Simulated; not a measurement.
All-electron atom: Rg in [Rn] 5f14 6d10 7s1 (a chosen configuration; the ground configuration is not known). Calculated with a radial shooting solver on a logarithmic mesh with Libxc functionals: scalar-relativistic Kohn-Sham, r2SCAN, spin-polarised, spherical densities, finite nucleus; open shells are filled with parallel spins first (spin-orbit coupling, left out, can overturn this in heavy ions); meta-GGA in the generalised Kohn-Sham scheme; Fermi nuclear charge, rms radius 6.05 fm (estimated from 0.836 A^(1/3) + 0.57 fm).

Local quantities along the radius. ELF = 1/(1 + alpha^2) is the electron localisation function; alpha = (tau - tau_W)/tau_unif compares the Pauli kinetic energy density with that of the uniform gas (summed over spins). tau is taken from the large components.

```
   r/bohr * ELF (the largest magnitude, 1, reaches the edge; | marks zero)
0.0008416 |                                                      *
0.0009876 |                                                      *
  0.00115 |                                                      *
 0.001349 |                                                      *
 0.001571 |                                                      *
 0.001843 |                                                      *
 0.002146 |                                                      *
 0.002518 |                                                      *
 0.002932 |                                                      *
  0.00344 |                                                      *
 0.004005 |                                                     *
   0.0047 |                                                     *
 0.005471 |                                                    *
 0.006421 |                                                 *
 0.007475 |                                            *
 0.008772 |                                   *
  0.01021 |                          *
  0.01198 |                    *
  0.01395 |                 *
  0.01637 |                    *
  0.01906 |                          *
  0.02237 |                                  *
  0.02604 |                                       *
  0.03056 |                                         *
  0.03557 |                                      *
  0.04174 |                               *
   0.0486 |                      *
  0.05703 |                  *
  0.06639 |                      *
  0.07791 |                               *
   0.0907 |                                     *
   0.1064 |                                    *
   0.1239 |                           *
   0.1454 |                  *
   0.1693 |                     *
   0.1986 |                                *
   0.2313 |                                      *
   0.2714 |                                   *
   0.3159 |                       *
   0.3708 |               *
   0.4316 |                      *
   0.5065 |                                 *
   0.5897 |                                  *
    0.692 |                             *
   0.8056 |                        *
   0.9453 |                       *
    1.101 |                           *
    1.291 |                              *
    1.503 |                             *
    1.764 |                           *
    2.054 |                        *
     2.41 |                    *
    2.806 |                *
    3.293 |           *
    3.834 |      *
    4.499 |  *
    5.237 |*
    6.146 *
    7.155 *
    8.396 *
```

On this mesh the ELF has minima near r = 0.014, 0.057, 0.15, 0.37, 0.95 bohr, which separate the shells, and maxima near 0.031 (0.76), 0.091 (0.69), 0.23 (0.70), 0.59 (0.64), 1.3 (0.56).

Run time: the calculation behind this took 0.42 s of wall time on one thread (processor not recorded).
